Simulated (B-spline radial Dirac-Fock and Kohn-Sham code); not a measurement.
# Form factor and incoherent scattering function of Fr⁶²⁺

System: Fr⁶²⁺, 1s2 2s2 2p6 3s2 3p6 3d7.

Model: Dirac-Fock orbitals of the configuration average with a finite nucleus. Program: a radial atomic solver. f₀ is the Fourier transform of the spherical electron density, S the Waller-Hartree incoherent function, and s = sin θ/λ. The electron scattering factor follows from the Mott-Bethe formula f_e = 0.023934 Å⁻¹·(Z − f₀)/s².

| s (Å⁻¹) | f₀ | S | f_e (Å) |
| --- | --- | --- | --- |
| 0 | 25.000 | 0.000 | – |
| 0.05 | 24.992 | 0.007 | 593.637 |
| 0.06 | 24.989 | 0.010 | 412.270 |
| 0.08 | 24.980 | 0.017 | 231.934 |
| 0.1 | 24.969 | 0.027 | 148.464 |
| 0.12 | 24.956 | 0.039 | 103.123 |
| 0.15 | 24.931 | 0.061 | 66.025 |
| 0.19 | 24.889 | 0.098 | 41.179 |
| 0.23 | 24.838 | 0.143 | 28.124 |
| 0.29 | 24.743 | 0.227 | 17.718 |
| 0.36 | 24.606 | 0.349 | 11.523 |
| 0.45 | 24.389 | 0.540 | 7.400 |
| 0.56 | 24.062 | 0.826 | 4.803 |
| 0.7 | 23.556 | 1.267 | 3.099 |
| 0.87 | 22.818 | 1.902 | 2.030 |
| 1.09 | 21.693 | 2.855 | 1.316 |
| 1.35 | 20.180 | 4.112 | 0.878 |
| 1.68 | 18.095 | 5.801 | 0.584 |
| 2.09 | 15.472 | 7.874 | 0.392 |
| 2.61 | 12.443 | 10.255 | 0.262 |
| 3.24 | 9.570 | 12.641 | 0.177 |
| 4.04 | 7.234 | 14.965 | 0.117 |
| 5.03 | 5.726 | 17.079 | 0.077 |

f₀ starts at the number of electrons, 25, and has fallen to half at s ≈ 2.60 Å⁻¹. The sum of ⟨r²⟩ over the electrons is 0.4168 bohr². For an ion f_e diverges as s goes to zero, because of the net charge.

Values without a named source are computed, but for edge energies of neutral atoms, which are taken from tables.
